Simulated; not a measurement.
Md LXXVI, configuration [Ar] 3d8 (the NIST ground configuration).

Method: Dirac Kohn-Sham, BLYP, spin-unpolarised, spherical densities, finite nucleus; open shells fill j = l - 1/2 first; Fermi nuclear charge, rms radius 5.89 fm (estimated from 0.836 A^(1/3) + 0.57 fm); computed with a radial shooting solver on a logarithmic mesh with Libxc functionals.

Energy parts (eV):
total: -813652.46
kinetic: 1092124.80
electron-nucleus: -1998511.16
Hartree: 102364.78
exchange-correlation: -9630.88

Orbitals (lengths in bohr, moments of r in powers of bohr; r(90%) holds 90 % of the orbital's charge):
orbital  occ.  eigenvalue (eV)       <r^4>  r(90%)
1s1/2       2        -151480.2   1.172e-07  0.0221
2s1/2       2        -33802.24  0.00001485  0.0774
2p1/2       2        -32970.58   8.163e-06  0.0663
2p3/2       4        -26762.58  0.00001829  0.0814
3s1/2       2        -12495.99   0.0004751   0.183
3p1/2       2        -12132.11   0.0003884   0.175
3p3/2       4        -10569.46   0.0006686   0.200
3d3/2       4        -10037.00   0.0003954   0.176
3d5/2       4        -9729.402   0.0004582   0.183
4s1/2       0        -6347.922    0.006253   0.346
4p1/2       0        -6186.952    0.005823   0.341
4p3/2       0        -5616.706    0.008750   0.377

The highest occupied level is 3d5/2 at -9729.4 eV. The density falls to 0.001 e/bohr^3 at r = 0.45 bohr. For comparison, the ionisation energy in NIST's Atomic Spectra Database is 9810 eV (theoretical). In exact Kohn-Sham theory the highest level is minus the ionisation energy, but local and semilocal functionals leave it too shallow, through self-interaction and a potential that decays too fast; potentials with the right tail come closer.

Beside tabulated values, note that spin-unpolarised runs miss the spin-polarisation part of the exchange energy of open shells.

Time and hardware: the calculation behind this took 0.07 s on one thread (processor not recorded).
